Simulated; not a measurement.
All-electron atom: Sn4+ in [Kr] 4d10. Method: Dirac Kohn-Sham, HCTH/407, spin-unpolarised, spherical densities, finite nucleus; Fermi nuclear charge, rms radius 4.6519 fm; computed with a radial shooting solver on a logarithmic mesh with Libxc functionals.

Unscreened Slater integrals over Kohn-Sham orbitals (eV). Large and small components are both included.

| integral | value |
|---|---|
| F0(4d5/2,4d5/2) | 23.061 |
| F2(4d5/2,4d5/2) | 11.648 |
| F4(4d5/2,4d5/2) | 7.6912 |
| F0(4d5/2,4d3/2) | 23.191 |
| F2(4d5/2,4d3/2) | 11.711 |
| G2(4d5/2,4d3/2) | 11.702 |
| G4(4d5/2,4d3/2) | 7.7277 |
| F0(4d5/2,4p3/2) | 24.985 |
| F2(4d5/2,4p3/2) | 12.621 |
| G1(4d5/2,4p3/2) | 16.035 |
| G3(4d5/2,4p3/2) | 9.8889 |
| F0(4d5/2,4p1/2) | 25.313 |
| G3(4d5/2,4p1/2) | 9.8478 |
| F0(4d3/2,4d3/2) | 23.323 |
| F2(4d3/2,4d3/2) | 11.777 |
| F0(4d3/2,4p3/2) | 25.151 |
| F2(4d3/2,4p3/2) | 12.734 |
| G1(4d3/2,4p3/2) | 16.196 |
| G3(4d3/2,4p3/2) | 9.9943 |
| F0(4d3/2,4p1/2) | 25.487 |
| G1(4d3/2,4p1/2) | 16.199 |
| F0(4p3/2,4p3/2) | 27.474 |
| F2(4p3/2,4p3/2) | 14.424 |
| F0(4p3/2,4p1/2) | 27.916 |
| G2(4p3/2,4p1/2) | 14.597 |
| F0(4p1/2,4p1/2) | 28.388 |

Cost: the run behind this took 0.15 s of wall time on one thread (processor not recorded).
